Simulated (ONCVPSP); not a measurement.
## What one change does to a pseudopotential (americium (Am), ONCV)

Am (Z = 95), optimised norm-conserving Vanderbilt (ONCV), made with ONCVPSP 4.0.1 (PBE, scalar-relativistic). Core [Xe] 4f14 5d10 5f6, reference 6s2 6p6 6d1 7s2. Waves: 6s+7s: rc 2.15 bohr, ncon 4, nbas 7, qcut 5 1/bohr, 2 projectors; 6p: rc 2.90 bohr, ncon 4, nbas 9, qcut 5.2 1/bohr, 3 projectors, debl 3.7 Ha; 6d: rc 4.00 bohr, ncon 4, nbas 8, qcut 4.5 1/bohr, 3 projectors, debl 3.4 Ha. Local part: polynomial inside 2.10 bohr (lpopt 1, dvloc0 0 Ha). Core correction: Teter function, fcfact 1.75, rcfact 1.45.

Change: p: rc 2.1.

Cutoffs: the cutoffs (Ha) at which the residual kinetic energy of the hardest occupied pseudo-wave falls to 1 and 0.1 mHa per electron; they do not see the model core or the augmentation charge, which bear on the density cutoff. Errors are all-electron minus pseudo energies relative to the spin-unpolarised reference configuration.

What does the change do?

The potential gets harder (10 Ha and 12 Ha → 11 Ha and 15 Ha); the errors of the 3 common tests hardly move; neither file shows a bound ghost. A smaller radius makes the pseudo-wave follow the all-electron one further in, where it bends more sharply, so more plane waves are needed.

```csv
quantity,base,changed
"cutoff, loose",10 Ha,11 Ha
"cutoff, tight",12 Ha,15 Ha
loose cutoff by channel,"s 10 Ha, p 5.7 Ha, d 5.2 Ha","s 10 Ha, p 11 Ha, d 5.2 Ha"
bound ghosts,none,none
GHOST(+) flags under 300 eV,none,none
tests with a reliable result,3 of 4,3 of 4
"error for 6s2 6p6 6d1 7s1, meV [ΔE 7.03 eV]",-17,-18
"error for 6s2 6p6 6d1 7s0, meV [ΔE 19.68 eV]",-76,-79
"error for 6s2 6p5 6d1 7s2, meV [ΔE 29.91 eV]",-465,-405
s: phases at 2.18 bohr within 0.05 rad from the reference energy up to (Ha; the scan ends near 5),4.3,4.3
d: phases at 4.06 bohr within 0.05 rad from the reference energy up to (Ha; the scan ends near 5),0.1,0.1
"rms error of d²Exc/dni dnj with the model core, mHa",2.76,2.64
```

The phases are scanned on a grid, which can step over a narrow ghost, so a range of agreement may be shorter than given.

Time and hardware: two timed runs behind this needed 8.9 s of wall time each, on one thread (processor not recorded).
